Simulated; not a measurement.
def2 core potentials replace the inner electrons of Sn.

B3LYP has the VWN-RPA correlation part, as in Gaussian. 

Cartesian coordinates (Å):
```xyz
27

Sn    -1.1407     0.6077    -0.2140
Sn    -1.1663    -1.3553    -3.0358
Sn    -4.0658     0.1008    -1.9379
Sn    -2.6618    -2.4695    -0.1611
O     -0.2315    -0.0310    -1.8829
O     -2.9016     1.3071    -0.8601
O     -1.6140    -1.0613     0.7791
O     -4.2964    -1.5279    -0.8099
O     -1.6214    -2.8660    -1.8157
O     -2.9198    -0.5004    -3.4552
H     -0.2926    -1.8309    -4.4151
H     -5.5326     0.8089    -2.4268
H     -2.9929    -3.8417     0.7867
C      0.1595     1.9722     0.8446
C      1.4521     1.2823     1.1692
C      1.7567     0.9160     2.4890
C      2.9539     0.2624     2.7899
C      3.8632    -0.0401     1.7738
C      3.5641     0.3111     0.4534
C      2.3686     0.9628     0.1520
H     -0.3802     2.3163     1.7364
H      0.2871     2.8194     0.1556
H      1.0474     1.1464     3.2881
H      3.1753    -0.0118     3.8240
H      4.7991    -0.5525     2.0081
H      4.2647     0.0701    -0.3494
H      2.1261     1.2051    -0.8857
```
Charge 0, multiplicity 1.

### Question
What is the computed HOMO–LUMO gap, HOMO, total energy, dipole moment and LUMO (B3LYP-D3(BJ)/def2-SVP run with an electronic-structure code)?

### Answer

```json
{
  "HOMO–LUMO gap": "4.66 eV",
  "HOMO": "-6.71 eV",
  "total_energy": "-1581.2576 Ha",
  "dipole_moment": "1.44 D",
  "LUMO": "-2.05 eV"
}
```
